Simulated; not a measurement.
The einsteinium ion Es3+, 96 electrons, occupied as [Rn] 5f10.

Calculated with a radial shooting solver on a logarithmic mesh with Libxc functionals: Dirac Kohn-Sham, PBE, spin-unpolarised, spherical densities, finite nucleus; open shells are shared between the two j in proportion to 2j + 1; Fermi nuclear charge, rms radius 5.85 fm (estimated from 0.836 A^(1/3) + 0.57 fm).

Energy parts (eV):
total: -924314.46
kinetic: 1181276.90
electron-nucleus: -2429010.77
Hartree: 338359.80
exchange-correlation: -14940.38

Orbitals (lengths in bohr, moments of r in powers of bohr):
| orbital | occ. | eigenvalue (eV) | <r^2> |
|---|---|---|---|
| 1s1/2 | 2 | -138617.0 | 0.0002116 |
| 2s1/2 | 2 | -26662.66 | 0.003076 |
| 2p1/2 | 2 | -25815.72 | 0.002077 |
| 2p3/2 | 4 | -20266.81 | 0.003233 |
| 3s1/2 | 2 | -6906.406 | 0.01996 |
| 3p1/2 | 2 | -6510.534 | 0.01776 |
| 3p3/2 | 4 | -5207.604 | 0.02379 |
| 3d3/2 | 4 | -4582.297 | 0.01768 |
| 3d5/2 | 6 | -4329.986 | 0.01926 |
| 4s1/2 | 2 | -1853.601 | 0.09117 |
| 4p1/2 | 2 | -1669.301 | 0.08997 |
| 4p3/2 | 4 | -1317.235 | 0.1158 |
| 4d3/2 | 4 | -1025.377 | 0.1130 |
| 4d5/2 | 6 | -962.5121 | 0.1209 |
| 4f5/2 | 6 | -577.9789 | 0.1100 |
| 4f7/2 | 8 | -560.6306 | 0.1137 |
| 5s1/2 | 2 | -446.5257 | 0.3745 |
| 5p1/2 | 2 | -370.7253 | 0.3995 |
| 5p3/2 | 4 | -280.3497 | 0.5145 |
| 5d3/2 | 4 | -169.0916 | 0.6243 |
| 5d5/2 | 6 | -155.6519 | 0.6716 |
| 6s1/2 | 2 | -86.4014 | 1.790 |
| 6p1/2 | 2 | -63.5293 | 2.198 |
| 6p3/2 | 4 | -48.7809 | 3.026 |
| 5f5/2 | 4.28571 | -34.6471 | 1.404 |
| 5f7/2 | 5.71429 | -32.7382 | 1.493 |

The highest occupied level is 5f7/2 at -32.738 eV. For comparison, the ionisation energy in NIST's Atomic Spectra Database is 38.8 eV (semi-empirical). In exact Kohn-Sham theory the highest level is minus the ionisation energy, but local and semilocal functionals leave it too shallow, through self-interaction and a potential that decays too fast; potentials with the right tail come closer. Summed over all electrons, <r^2> = 48.72 bohr^2, which gives a Langevin (diamagnetic) susceptibility term of -38.6 x 10^-6 cm^3/mol. The density falls to 0.001 e/bohr^3 at r = 3.36 bohr.

Beside tabulated values, note that spin-unpolarised runs miss the spin-polarisation part of the exchange energy of open shells.

The calculation behind this took 0.26 s of wall time on one thread of Arm Neoverse N1. The host was shared, so the time is rough.
